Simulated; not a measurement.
He, configuration 2p2 (not the ground configuration).

Calculated with a radial shooting solver on a logarithmic mesh with Libxc functionals: non-relativistic Kohn-Sham, SCAN, spin-unpolarised, spherical densities, point nucleus; meta-GGA in the generalised Kohn-Sham scheme.

Energy parts (hartree):
part                    energy
total                 -0.67433
kinetic                0.64478
electron-nucleus      -1.60204
Hartree                0.56726
exchange-correlation  -0.28434

Orbitals (lengths in bohr, moments of r in powers of bohr; r(90%) holds 90 % of the orbital's charge):
orbital,occ.,eigenvalue (hartree),r(90%),<r>
2p,2,-0.10653,5.30,3.225

The highest occupied level is 2p at -2.899 eV. Virial ratio -V/T = 2.04584.

Timing: the run behind this took 0.05 s (wall time) on one thread (processor not recorded).
